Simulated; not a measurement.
Pb, 82 electrons, occupied as [Hg] 6p(up 2, down 0). Method: scalar-relativistic Kohn-Sham, BLYP, spin-polarised, spherical densities, point nucleus; computed with a radial shooting solver on a logarithmic mesh with Libxc functionals.

Normalised radial functions P(r) = r R(r), r in bohr:

```
   r/bohr * 5p up, o 5d down, + 6s up (the largest magnitude, 1.18, reaches the edge; | marks zero, & curves that meet)
0.0006111                             &+
0.0008349                             &+
 0.001141                             &+
 0.001571                             &+
 0.002146                             &+
 0.002932                             &+
 0.004005                             o*+
 0.005471                             o*+
 0.007475                             o &
  0.01029                             o +*
  0.01406                             o+  *
  0.01921                             +o   *
  0.02625                            +|o     *
  0.03586                          +  | o    *
  0.04899                          +  |   o *
  0.06746                            +|*    o
  0.09216                       *     | +     o
   0.1259                   *         |   +  o
    0.172                       *     |o+
    0.235                       o  +  |      *
    0.321                  o     +    |              *
   0.4421                       o     +     *
    0.604              *              |      o+
   0.8251  *                          |     +            o
    1.127      *                  +   |                     o
     1.54              +   *          |                o
    2.121            +             *  |        o
    2.897                 +          *|   o
    3.958                       +     *o
    5.407                           + &
    7.387                             &
    10.09                             &
```

5p up: eigenvalue -85.494 eV, 3 radial nodes at r = 0.0693, 0.200, 0.486 bohr, <r> = 0.977 bohr, 90 % of the charge inside 1.41 bohr. 5d down: eigenvalue -20.720 eV, 2 radial nodes at r = 0.183, 0.523 bohr, <r> = 1.30 bohr, 90 % of the charge inside 1.98 bohr. 6s up: eigenvalue -12.195 eV, 5 radial nodes at r = 0.0187, 0.0753, 0.194, 0.437, 1.01 bohr, <r> = 2.32 bohr, 90 % of the charge inside 3.42 bohr.

Time and hardware: the calculation behind this took 0.94 s on one thread (processor not recorded).
